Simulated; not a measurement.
Reactions of H3ISi, SMILES `[SiH3]I`.

Calculated with an electronic-structure code (gas phase, PBE0-D4/def2-TZVP geometries, no zero-point term in ΔE). CCSD(T)/CBS is the MP2 limit (def2-TZVPP, def2-QZVPP) plus CCSD(T) − MP2 in def2-TZVPP, frozen cores. This one scheme is used for every species, atoms too. DFT in def2-TZVPP. B3LYP here is the variant with VWN-RPA as its local correlation; programs differ in this. Open shells (•) are unrestricted, without spin–orbit coupling. Spin–orbit coupling would lower the free atoms: a little for Si; strongly for I. def2 core potentials past Kr. For As, Ge, I, Te outer-core shells are correlated without core-valence functions, so the limit isn't a true one: a few kJ/mol of doubt a bond, and 10 to 20 or more in all where bonds break to atoms. Scalar relativity is left out up to krypton. Each species was taken in one conformer, which may not be the lowest.

```csv
reaction,B3LYP-D4 (kcal/mol),CCSD(T)/CBS(def2) (kcal/mol)
`[SiH3]I` + `CC[SiH2]F` → `CC([SiH3])[SiH2]F` + HI,19.8,20.4
`[SiH3]I` + `OC[TeH]` → `[SiH3]OC[TeH]` + HI,-1.6,0.0
`[SiH3]I` → I• + `[SiH3]`•,77.9,84.6
`[SiH3]I` → HI + `[SiH2]`,74.5,76.8
`[SiH3]I` → 3 H• + I• + Si•,308.1,313.1
`[SiH3]I` + acetic acid → `CC(=O)O[SiH3]` + HI,0.1,1.1
`[SiH3]I` + trimethylarsine → `C[As](C)[SiH3]` + `CI`,18.2,19.6
`[SiH3]I` + `C1CO1` → `[SiH3]C1CO1` + HI,21.6,22.8
`[SiH3]I` + `[SH][GeH3]` → `[SiH3][S][GeH3]` + HI,4.6,5.2
`[SiH3]I` + `[SiH3][NH][AlH][Cl]` → `[SiH3][N]([SiH3])[AlH][Cl]` + HI,6.2,6.9
```

Largest T1 diagnostic: 0.015, for `[SiH3]`•.

Wall-clock times of runs on species here (2 to 14 atoms): PBE0-D4/def2-TZVPP single point (19 runs), 0.25 to 9.5 s each on 2 to 4 threads, plus one NVIDIA H100 GPU for one of the runs; PBE0-D4/def2-TZVP vibrational analysis (17 runs), 0.9 s to 3.2 min each on 2 to 4 threads, plus one NVIDIA H100 GPU for 2 of the runs. They ran on various AMD EPYC, Arm Neoverse and Intel Xeon processors (where recorded). Some hosts and some GPUs were shared, so the times are rough. The program was a development build.
